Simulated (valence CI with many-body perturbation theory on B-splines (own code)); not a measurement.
Values are calculated unless marked as measured or tabulated.
# From CI to CI+MBPT in Hs58+

Method: configuration interaction combined with many-body perturbation theory (CI+MBPT): four valence electrons over a frozen Dirac-Fock core [Kr] 4d10, a basis of 8 s, 8 p, 9 d, 9 f, 6 g, 3 h, 2 i functions for each j, with the one-electron correlation potential Σ1, the two-electron term Σ2, the three-electron term Σ3, Breit, model QED; selected CI, second order for the rest (own B-spline code, finite nucleus).

The last digits are not significant, and no measured levels were compared; by estimate large intervals hold to a few tenths of a per cent, small ones and those within an open d or f shell to about a per cent. Core correlation moves these levels by up to 15000 cm⁻¹, and in measured spectra 5 to 20 % of such shifts remained as error; rates that hang on mixing are uncertain with them. Only levels of the ground parity were solved; by the run's estimate the other parity begins above the list, which can be wrong where configurations are misplaced. The start configuration was taken from a lighter ion of the sequence.

Each rung adds one term. CI alone is the Dirac-Coulomb CI over the frozen core; QED comes last and gives the full result, which names the levels. Energies are above (4f5/2^4) J=4 on the same rung, in eV.

Levels are named by their leading jj configuration (3d3/2^4 stands for four electrons in 3d with j = 3/2), which in mixed levels can hold well under half, so a name can repeat and another be missing. Letters in brackets count levels of one name in rising energy.

| Level | CI alone | Σ1 | Σ2 | Σ3 | Breit | QED | Full |
| --- | --- | --- | --- | --- | --- | --- | --- |
| (4f5/2^4) J=2 | 6.917 | +0.0036 | -0.4663 | +0.1147 | +0.3688 | -0.0013 | 6.937 |
| (4f5/2^4) J=0 | 22.465 | +0.0232 | -0.9570 | +0.0986 | +0.7904 | +0.0031 | 22.424 |
| (4f5/2^3 4f7/2) J=5 [a] | 31.602 | +0.2126 | +0.4698 | +0.0237 | -1.1074 | +0.1261 | 31.327 |
| (4f5/2^3 4f7/2) J=4 [a] | 35.487 | +0.2119 | +0.2674 | +0.0382 | -0.9084 | +0.1233 | 35.220 |
| (4f5/2^3 4f7/2) J=1 [a] | 36.999 | +0.2154 | +0.1119 | +0.1345 | -0.5346 | +0.1251 | 37.051 |
| (4f5/2^3 4f7/2) J=6 [a] | 38.742 | +0.2238 | +0.3519 | +0.0049 | -1.7008 | +0.1294 | 37.751 |
| (4f5/2^3 4f7/2) J=7 | 39.968 | +0.2206 | +0.2929 | -0.0045 | -2.0014 | +0.1268 | 38.603 |
| (4f5/2^3 4f7/2) J=3 [a] | 39.263 | +0.2175 | +0.1360 | +0.0838 | -0.8830 | +0.1249 | 38.942 |
| (4f5/2^3 4f7/2) J=8 | 40.856 | +0.2193 | +0.2926 | +0.0352 | -2.3550 | +0.1255 | 39.173 |
| (4f5/2^3 4f7/2) J=2 [a] | 39.744 | +0.2178 | -0.0190 | +0.0947 | -0.7120 | +0.1250 | 39.451 |
| (4f5/2^3 4f7/2) J=3 [b] | 40.692 | +0.2192 | -0.1135 | +0.1418 | -0.6434 | +0.1254 | 40.422 |
| (4f5/2^3 4f7/2) J=2 [b] | 42.663 | +0.2244 | +0.0307 | -0.0506 | -0.7745 | +0.1279 | 42.221 |
| (4f5/2^3 4f7/2) J=5 [b] | 45.888 | +0.2275 | -0.1022 | +0.0442 | -1.3283 | +0.1278 | 44.857 |
| (4f5/2^3 4f7/2) J=4 [b] | 50.006 | +0.2306 | -0.4637 | +0.2863 | -1.1079 | +0.1275 | 49.078 |
| (4f5/2^3 4f7/2) J=1 [b] | 52.686 | +0.2340 | -0.5622 | +0.1440 | -0.2000 | +0.1287 | 52.430 |
| (4f5/2^3 4f7/2) J=4 [c] | 56.895 | +0.2513 | -0.4911 | +0.0895 | -0.9786 | +0.1373 | 55.903 |
| (4f5/2^3 4f7/2) J=6 [b] | 57.485 | +0.2425 | -0.4922 | +0.1201 | -1.4810 | +0.1312 | 56.006 |
| (4f5/2^3 4f7/2) J=5 [c] | 61.235 | +0.2610 | -0.6759 | +0.1224 | -1.1472 | +0.1409 | 59.936 |
| (4f5/2^3 4f7/2) J=3 [c] | 60.960 | +0.2537 | -0.8121 | +0.2057 | -0.7182 | +0.1363 | 60.025 |

The middle columns are the shifts that each term adds.

Problem. How does the ionisation energy move along the ladder, and which term matters most?

Solution. CI alone 3566.3, + Σ1 3570.3, + Σ2 3582.0, + Σ3 3582.1, + Breit 3579.9, + QED 3580.2 eV. The largest step is Σ2, 11.8 eV.

Timing: the run behind this took 4.2 min of wall time on one thread of Arm Neoverse V1. The host was shared with other jobs.
